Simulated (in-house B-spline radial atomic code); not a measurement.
Orbital energies and mean radii along the 2-electron series, configuration 1s2. The effective charge is n√(-2ε), a non-relativistic measure. Computed with a B-spline radial code for spherical atoms: non-relativistic Hartree-Fock, average of the configuration, point nuclei.

This level leaves out relativity, spin-orbit splitting included, which matters for heavy ions.

| ion | Z | energy of 1s (Eh) | mean radius of 1s (bohr) | effective charge of 1s |
| --- | --- | --- | --- | --- |
| Es97+ | 99 | -4838.79 | 0.015209 | 98.375 |
| Fm98+ | 100 | ? | ? | ? |
| Md99+ | 101 | -5037.54 | 0.014907 | 100.37 |
| No100+ | 102 | ? | ? | ? |
| Lr101+ | 103 | -5240.29 | 0.014616 | 102.37 |
| Rf102+ | 104 | -5343.17 | 0.014475 | 103.37 |

Question: Fill in the row of Fm98+.

Answer: energy of 1s (Eh): -4937.67; mean radius of 1s (bohr): 0.015056; effective charge of 1s: 99.375.

Question: Fill in the row of No100+.

Answer: energy of 1s (Eh): -5138.42; mean radius of 1s (bohr): 0.01476; effective charge of 1s: 101.37.

Question: How does the screening of 1s change?

Answer: Z less the effective charge goes from 0.63 at Z = 99 to 0.63 at Z = 104.

Time and hardware: 6 timed runs behind this took 0.01 to 0.02 s of wall time each (median 0.02 s), on one thread (processor not recorded).
